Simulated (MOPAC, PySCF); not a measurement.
O16Si8, start 2, neutral singlet in the gas phase. The multiplicity was assumed; other spin states weren't computed. The geometry has D4d symmetry (within 0.05 Å) and had no frequency check at the DFT level, so a distortion to lower symmetry isn't ruled out.

Z-matrix (Å, degrees):
```
O
Si 1 1.6770
O 2 1.6770 1 112.77
Si 1 1.6770 2 88.59 3 -90.39
O 4 1.6770 1 112.77 2 90.39
Si 5 1.6770 4 88.59 1 90.38
Si 3 1.6770 2 88.59 1 -90.38
O 6 1.6770 5 112.77 4 -90.37
Si 8 1.6770 6 88.59 5 -90.38
O 9 1.6770 8 112.77 6 90.38
Si 10 1.6770 9 88.59 8 90.38
O 11 1.6771 10 112.77 9 -90.37
Si 12 1.6770 11 88.59 10 -90.38
O 13 1.6770 12 112.77 11 90.38
Si 14 1.6770 13 88.59 12 90.39
O 15 1.6770 14 112.77 13 -90.38
O 4 1.7073 5 111.24 6 -172.39
O 13 1.7073 12 111.24 11 -172.38
O 11 1.7073 10 111.23 9 172.39
O 4 1.7073 5 88.17 6 -21.93
O 7 1.7073 3 111.23 2 -172.41
O 6 1.7073 5 111.23 4 172.40
O 2 1.7073 1 111.24 4 172.38
O 11 1.7073 10 88.17 9 21.93
```
Charge 0, multiplicity 1.

All levels are single points at this geometry (B3LYP-D3(BJ)/def2-SVP); Pople sets use spherical d functions. Orbital energies aren't observables, and empty levels follow the basis.

PM3 in MOPAC gives HOMO (eV) = -8.84.

Task: Estimate the HOMO (eV) from each of these levels: CAM-B3LYP-D3(BJ)/def2-SVP in PySCF; PBE-D3(BJ)/def2-SVP in PySCF; PBE/6-31G* in PySCF; HF/6-31G* in PySCF; AM1 in MOPAC.

Result: 
| level | HOMO (eV) |
|---|---|
| CAM-B3LYP-D3(BJ)/def2-SVP in PySCF | -10.79 |
| PBE-D3(BJ)/def2-SVP in PySCF | -7.63 |
| PBE/6-31G* in PySCF | -7.62 |
| HF/6-31G* in PySCF | -13.70 |
| AM1 in MOPAC | -12.63 |
